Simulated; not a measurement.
Program: an electronic-structure code.

Input file:

```yaml
accuracy: low
crystal:
  lattice:
    - [0.0, 5.43, 5.43]
    - [5.43, 0.0, 5.43]
    - [5.43, 5.43, 0.0]
  atoms:
    - { symbol: Si, position: [0.02387475, -0.0054706, -0.01488761] }
    - { symbol: Si, position: [0.11055552, 0.10555692, 0.15318109] }
    - { symbol: Si, position: [-0.01941088, -0.03922379, 0.55149739] }
    - { symbol: Si, position: [0.17127, 0.09327764, 0.59710996] }
    - { symbol: Si, position: [-0.0012293, 0.52258513, -0.01144798] }
    - { symbol: Si, position: [0.12217205, 0.63105333, 0.12353477] }
    - { symbol: Si, position: [0.00975706, 0.46587619, 0.51422464] }
    - { symbol: Si, position: [0.13774688, 0.57724784, 0.64926214] }
    - { symbol: Si, position: [0.48569099, 0.00163336, 0.02216231] }
    - { symbol: Si, position: [0.64135805, 0.10047902, 0.12682335] }
    - { symbol: Si, position: [0.53045744, 0.03317751, 0.4978441] }
    - { symbol: Si, position: [0.58996985, 0.192786, 0.65207382] }
    - { symbol: Si, position: [0.49762355, 0.47789061, 0.00515614] }
    - { symbol: Si, position: [0.61631376, 0.6427768, 0.13098884] }
    - { symbol: Si, position: [0.4972168, 0.55313543, 0.50348196] }
    - { symbol: Si, position: [0.62517562, 0.6639914, 0.65514039] }
    - { symbol: F, position: [0.77699461, 0.30779337, 0.10902751], spin: 1.0 }
magnetization:
  spin_polarized: true
basis:
  ecutwfc: 420.0
kpoints:
  mp_grid: { grid: [2, 2, 2] }
hamiltonian:
  xc: pbe
scf:
  occupations: { method: fermi_dirac, width: 0.02 }
  lower_state_search: "off"
  max_iter: 88
md:
  timestep: 2
  n_steps: 25
  ensemble: nve
  temperature: 2100.0
  initial_velocities: maxwell_boltzmann
  seed: 762217
  friction: 0.01
```

Launched with:

```bash
$ dft run input.yaml --threads 1 --pin off --max-ram 3072MiB --backend cpu --events-out ev --progress --plain --runs-dir out
```

**Question.** Does this input run?

**Answer.** The input was rejected before any iteration.

```
Error: invalid value for `md.friction`: only applies to ensemble: nvt_langevin or npt_langevin — drop it or switch ensemble
```

Run time: the PBE dynamics run behind this (17 atoms in its input) lasted 0.02 s of wall time on one thread of Intel Xeon Platinum 8559C (Emerald Rapids). The host was shared, so the time is rough. The program was a development build.
